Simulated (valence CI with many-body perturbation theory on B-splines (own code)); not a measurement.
# E1 line list for Rg95+

Level of theory: configuration interaction combined with many-body perturbation theory (CI+MBPT): six valence electrons over a frozen Dirac-Fock core [Ne], radial functions for each j: 9 s, 9 p, 8 d, 6 f, 3 g, 1 h, with the one-electron correlation potential Σ1, the two-electron term Σ2, the three-electron term Σ3, Breit, model QED; selected CI, second order for the rest, scaled by the run's own slope (own B-spline code, finite nucleus).

The last digits are not significant, and no measured levels were compared; by estimate large intervals hold to a few tenths of a per cent, small ones and those within an open d or f shell to about a per cent. Among the levels kept, up to 1700 cm⁻¹ of a level comes from second order outside the variational space, and about a tenth of that is noise between levels of different J, which matters for small intervals. The start configuration was taken from a lighter ion of the sequence.

Lines 151 to 176 of 176 in falling wavelength, among levels below 271.47 Ry, chosen from the strongest by gf and those to the six lowest levels. Wavelengths and rates use the calculated energies. Electric multipoles are in the length gauge with retardation, E1 and E2 with the static RPA response of the core. Weak lines are less certain than strong ones. Lines between different terms over intervals too small for the method are left out, as are lines whose strength nearly cancels. The highest levels of a list are the least certain.

Levels are named by their leading jj configuration (3d3/2^4 stands for four electrons in 3d with j = 3/2), which in mixed levels can hold well under half, so a name can repeat and another be missing. Letters in brackets count levels of one name in rising energy.

```csv
λ vac (Å),Upper,Lower,A (s⁻¹),S (a.u.) with core polarisation,S without
3.897,(3s^2 3p1/2 3p3/2 3d3/2^2) J=2,(3s^2 3p1/2^2 3p3/2 3d3/2) J=2,6.95e+12,1.02e-03,1.02e-03
3.897,(3s^2 3p1/2 3p3/2 3d3/2^2) J=3 [a],(3s^2 3p1/2^2 3p3/2 3d3/2) J=3,2.34e+13,4.78e-03,4.83e-03
3.888,(3s^2 3p1/2 3p3/2^2 3d3/2) J=2 [a],(3s^2 3p1/2^2 3p3/2^2) J=2,4.61e+11,6.69e-05,6.74e-05
3.881,(3s 3p1/2^2 3p3/2^2 3d3/2) J=2 [b],(3s^2 3p1/2^2 3p3/2 3d3/2) J=1,1.56e+12,2.25e-04,2.27e-04
3.881,(3s^2 3p1/2 3p3/2 3d3/2^2) J=1,(3s^2 3p1/2^2 3p3/2 3d3/2) J=2,1.02e+13,8.79e-04,8.87e-04
3.880,(3s^2 3p1/2 3p3/2 3d3/2^2) J=3 [a],(3s^2 3p1/2^2 3p3/2 3d3/2) J=2,9.90e+12,2.00e-03,2.02e-03
3.879,(3s 3p1/2^2 3p3/2^2 3d3/2) J=2 [b],(3s^2 3p1/2^2 3p3/2 3d3/2) J=3,3.73e+13,5.37e-03,5.42e-03
3.875,(3s^2 3p1/2 3p3/2^2 3d3/2) J=3 [a],(3s^2 3p1/2^2 3p3/2^2) J=2,1.87e+12,3.75e-04,3.79e-04
3.871,(3s^2 3p1/2 3p3/2^2 3d3/2) J=1 [b],(3s^2 3p1/2^2 3p3/2^2) J=2,1.54e+13,1.33e-03,1.34e-03
3.866,(3s^2 3p1/2 3p3/2 3d3/2^2) J=4,(3s^2 3p1/2^2 3p3/2 3d3/2) J=3,5.22e+13,1.34e-02,1.35e-02
3.864,(3s^2 3p1/2 3p3/2 3d3/2^2) J=3 [b],(3s^2 3p1/2^2 3p3/2 3d3/2) J=3,2.11e+13,4.20e-03,4.24e-03
3.862,(3s 3p1/2^2 3p3/2^2 3d3/2) J=2 [b],(3s^2 3p1/2^2 3p3/2 3d3/2) J=2,7.31e+11,1.04e-04,1.05e-04
3.848,(3s 3p1/2^2 3p3/2^2 3d3/2) J=1 [c],(3s^2 3p1/2^2 3p3/2 3d3/2) J=0,8.83e+13,7.45e-03,7.52e-03
3.847,(3s 3p1/2^2 3p3/2^2 3d3/2) J=1 [c],(3s^2 3p1/2^2 3p3/2 3d3/2) J=1,7.26e+13,6.12e-03,6.18e-03
3.846,(3s^2 3p1/2 3p3/2 3d3/2^2) J=3 [b],(3s^2 3p1/2^2 3p3/2 3d3/2) J=2,1.13e+14,2.21e-02,2.24e-02
3.839,(3s 3p1/2^2 3p3/2^2 3d3/2) J=2 [c],(3s^2 3p1/2^2 3p3/2 3d3/2) J=1,1.14e+14,1.59e-02,1.61e-02
3.837,(3s 3p1/2^2 3p3/2^2 3d3/2) J=2 [c],(3s^2 3p1/2^2 3p3/2 3d3/2) J=3,1.30e+12,1.81e-04,1.82e-04
3.832,(3s^2 3p1/2 3p3/2^2 3d3/2) J=2 [b],(3s^2 3p1/2^2 3p3/2^2) J=2,7.05e+12,9.79e-04,9.89e-04
3.828,(3s 3p1/2^2 3p3/2^2 3d3/2) J=1 [c],(3s^2 3p1/2^2 3p3/2 3d3/2) J=2,4.95e+12,4.11e-04,4.16e-04
3.820,(3s 3p1/2^2 3p3/2^2 3d3/2) J=2 [c],(3s^2 3p1/2^2 3p3/2 3d3/2) J=2,1.07e+14,1.47e-02,1.49e-02
3.803,(3s^2 3p1/2 3p3/2^2 3d3/2) J=1 [c],(3s^2 3p1/2^2 3p3/2^2) J=0,2.69e+13,2.19e-03,2.22e-03
3.800,(3s^2 3p1/2 3p3/2^2 3d3/2) J=3 [b],(3s^2 3p1/2^2 3p3/2^2) J=2,1.39e+14,2.63e-02,2.66e-02
3.777,(3s^2 3p1/2 3p3/2^2 3d3/2) J=2 [c],(3s^2 3p1/2^2 3p3/2^2) J=2,2.30e+14,3.06e-02,3.10e-02
3.773,(3s^2 3p1/2 3p3/2^2 3d3/2) J=1 [d],(3s^2 3p1/2^2 3p3/2^2) J=0,1.88e+14,1.49e-02,1.51e-02
3.764,(3s^2 3p1/2 3p3/2^2 3d3/2) J=1 [c],(3s^2 3p1/2^2 3p3/2^2) J=2,1.55e+14,1.22e-02,1.23e-02
3.735,(3s^2 3p1/2 3p3/2^2 3d3/2) J=1 [d],(3s^2 3p1/2^2 3p3/2^2) J=2,1.88e+14,1.45e-02,1.46e-02
```

Cost: the run behind this took 6.8 min of wall time on one thread of Intel Xeon at 2.3 GHz. The host was shared with other jobs, which can slow a run.
